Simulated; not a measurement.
Polarisability of neutral americium, [Rn] 5f7 7s2, at imaginary frequency. Method: scalar-relativistic Kohn-Sham, LDA (Slater exchange, Perdew-Wang correlation), spin-polarised, spherical densities, finite nucleus; open shells are filled with parallel spins first (spin-orbit coupling, left out, can overturn this in heavy ions); Fermi nuclear charge, rms radius 5.9048 fm; computed with a radial shooting solver on a logarithmic mesh with Libxc functionals. Response by self-consistent Sternheimer equations with the Hartree and adiabatic LDA kernel, the relativistic mass of each level held fixed and spin-orbit coupling left out.

w (hartree),alpha1(iw) (bohr^3)
0.00266,136.8
0.0143,135.3
0.0360,127.5
0.0697,108.1
0.118,79.49
0.186,52.02
0.280,32.41
0.413,20.35
0.605,13.14
0.892,8.539
1.35,5.325
2.12,3.019
3.59,1.463
6.94,0.5397
17.5,0.1188

Static values: alpha1 = 136.8 bohr^3 (20.28 angstrom^3; uncoupled 265.5). Recommended static value: 131 bohr^3 (Schwerdtfeger and Nagle, 2023 table).

The run behind this took 2 s of wall time on one thread (processor not recorded).
